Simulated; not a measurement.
Values are calculated unless marked as measured or tabulated.
Removal energies from the uranium ion U8+, [Hg] 6p4, by Delta-SCF beside the eigenvalue of the level emptied. Code: a radial shooting solver on a logarithmic mesh with Libxc functionals. Model: scalar-relativistic Kohn-Sham, PBEsol, spin-polarised, spherical densities, finite nucleus; Fermi nuclear charge, rms radius of each element as measured or else 0.836 A^(1/3) + 0.57 fm. Open shells are filled with parallel spins first.

| removed from | final configuration | Delta-SCF (eV) | -eigenvalue (eV) |
|---|---|---|---|
| 6p | [Hg] 6p3 | 118.89 | 112.36 |
| 6s | [Xe] 4f14 5d10 6s1 6p4 | 150.27 | 142.70 |
| 5d | [Xe] 4f14 5d9 6s2 6p4 | 215.61 | 204.45 |
| 5p | [Kr] 4d10 4f14 5s2 5p5 5d10 6s2 6p4 | 326.64 | 314.40 |

Time and hardware: 5 timed runs behind this took 0.31 s of wall time each, on one thread (processor not recorded).
